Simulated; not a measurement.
Input:

Input:
```yaml
crystal:
  periodic: [false, false, false]
  atoms:
    - {symbol: Zn, position_ang: [-0.30827856, -0.15207599, -0.24021930]}
    - {symbol: O, position_ang: [1.02502665, 0.39964584, 0.78710579]}
    - {symbol: H, position_ang: [1.04814358, 1.36511309, 0.90973271]}
basis:
  gaussian:
    orbitals: def2-TZVPD
hamiltonian:
  xc: {name: B2PLYP}
magnetization: {spin_polarized: true, initial_magnetization: 1}
correlation: {electrons: outside_noble_gas}
```

### Question
Predict the final energy.

### Answer
-1854.88160 Eh (B2PLYP/def2-TZVPD). The basis has 100 functions.

This state (charge 0, doublet) is run at the relaxed geometry of the species with charge 1 and multiplicity 1.
